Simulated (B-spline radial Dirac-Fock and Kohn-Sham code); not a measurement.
**Photoelectron lines of Fm⁶⁺ at 165 eV**

System: the Fm⁶⁺ ion, 1s2 2s2 2p6 3s2 3p6 3d10 4s2 4p6 4d10 4f14 5s2 5p6 5d10 5f8 6s2 6p6.

Level of theory: independent-particle photoionisation in a Dirac-Hartree-Slater potential with a Latter tail, all multipoles, thresholds from Dirac-Fock ΔSCF; an atomic code on a B-spline grid. The asymmetry parameter β is from the dipole term alone. Kinetic energies are from the vacuum level. Open shells are spread statistically over j, without multiplet splitting.

```
  subshell  electrons  binding (eV)  kinetic (eV)  σ (kb)      β
O6 (5f5/2)       3.43         96.95         68.05    1030   0.75
O7 (5f7/2)       4.57         94.55         70.45    1150   0.86
   P1 (6s)          2         150.8         14.18    60.8  -0.66
P2 (6p1/2)          2         120.7         44.31     162   1.43
P3 (6p3/2)          4         100.7         64.33     172  -0.34
```

Branching ratios of the spin-orbit partners (statistical value in brackets): 5f 1.12 (1.33), 6p 1.06 (2.00).

At such low photon energies correlation between channels can change these cross sections by tens of per cent.

Run: 6.0 s of CPU time on 1 thread of Neoverse-V2 (shared host), peak memory 0.46 GiB.

Values without a named source are computed, but for edge energies of neutral atoms, which are taken from tables.
